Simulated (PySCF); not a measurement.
A PySCF script (with the pyscf-properties extension) for the NMR shieldings of `[SiH2]1[GeH2][C](C(=O)O)=C(C)[SiH2]1`, C₄H₁₀GeO₂Si₂, on a GFN2-xTB geometry:

```python
import basis_set_exchange as bse
import numpy as np
from pyscf import gto, dft
from pyscf.prop import nmr

atoms = """
C     1.185746    2.042409   -0.023483
C     0.218911    0.906043   -0.096312
C     0.558403   -0.360280    0.216128
C     1.900682   -0.725913    0.652668
O     2.870751   -0.021526    0.801952
O     1.960468   -2.056600    0.898403
Ge   -0.690982   -1.888904    0.132082
Si   -2.599259   -0.731940   -0.595450
Si   -1.554119    1.336324   -0.661413
H     2.042506    1.853282   -0.669531
H     1.581767    2.138748    0.986995
H     0.717013    2.979900   -0.315412
H     2.850326   -2.304996    1.189277
H    -0.078961   -2.934665   -0.766329
H    -0.705345   -2.546726    1.489358
H    -3.722818   -0.828162    0.340567
H    -3.108573   -1.210724   -1.883497
H    -2.028171    2.373506    0.268005
H    -1.408149    1.989473   -1.971470
"""
names = dict.fromkeys(["C", "O", "Ge", "Si", "H"], "pcSseg-1")
basis = {el: gto.basis.parse(bse.get_basis(n, elements=[el], fmt="nwchem")) for el, n in names.items()}
mol = gto.M(atom=atoms, basis=basis, charge=0, verbose=0)
mf = dft.RKS(mol, xc="PBE0")
mf.grids.level = 2
mf.grids.alignment = dft.numint.BLKSIZE   # the property module wants whole blocks of grid points
mf.conv_tol = 1e-9
mf.kernel()

calc = nmr.RKS(mf)   # GIAO
C = mf.mo_coeff
Co = C[:, mf.mo_occ > 0]
resp = mf.gen_response(singlet=True, hermi=2)
def vind(x):   # induced exchange potential for any number of trial vectors
    d = np.einsum("pi,xij,qj->xpq", C, 2 * x.reshape(-1, C.shape[1], Co.shape[1]), Co, optimize=True)
    return np.einsum("xpq,pi,qj->xij", resp(d - d.transpose(0, 2, 1)), C, Co, optimize=True).ravel()
mo1, _ = nmr.rhf.solve_mo1(calc, with_cphf=vind)
sigma = calc.kernel(mo1)
for i, s in enumerate(sigma):   # ppm
    w = np.linalg.eigvalsh((s + s.T) / 2)
    print("%2d %-2s iso %8.1f  s11 %8.1f  s22 %8.1f  s33 %8.1f" % (i, mol.atom_pure_symbol(i), w.mean(), *w))
```

Question: What are the results?

Answer: 
```
 0 C  iso    158.6  s11    138.0  s22    164.0  s33    173.6
 1 C  iso     -4.6  s11   -109.2  s22    -68.4  s33    163.9
 2 C  iso     39.2  s11    -52.6  s22     34.0  s33    136.1
 3 C  iso     17.4  s11    -78.8  s22     60.8  s33     70.3
 4 O  iso    -95.6  s11   -340.6  s22   -226.6  s33    280.4
 5 O  iso    103.1  s11    -21.6  s22    104.6  s33    226.4
 6 Ge iso   1514.9  s11   1337.5  s22   1525.2  s33   1682.0
 7 Si iso    485.1  s11    460.1  s22    492.0  s33    503.3
 8 Si iso    394.5  s11    296.6  s22    410.7  s33    476.2
 9 H  iso     28.7  s11     24.2  s22     28.0  s33     33.9
10 H  iso     28.7  s11     24.2  s22     28.0  s33     33.9
11 H  iso     29.3  s11     23.9  s22     30.4  s33     33.5
12 H  iso     25.6  s11     21.1  s22     22.1  s33     33.6
13 H  iso     26.8  s11     19.7  s22     22.7  s33     38.1
14 H  iso     26.8  s11     19.7  s22     22.7  s33     38.1
15 H  iso     28.5  s11     24.6  s22     25.3  s33     35.7
16 H  iso     28.5  s11     24.6  s22     25.3  s33     35.7
17 H  iso     27.0  s11     23.1  s22     25.6  s33     32.3
18 H  iso     27.0  s11     23.1  s22     25.6  s33     32.3
```

These numbers come from an equivalent density-fitted implementation of the same equations, which agrees with the script to about 0.01 ppm for H and up to a few tenths of a ppm for heavy atoms, so last digits may differ.

Relativistic effects, spin–orbit coupling among them, are left out; they matter for Ge and for the light atoms bonded to it.

Size and cost of the density-fitted run: 241 basis functions, 120 s wall time on 1 thread of an Arm Neoverse N1, shared host; peak memory 1.1 GiB.
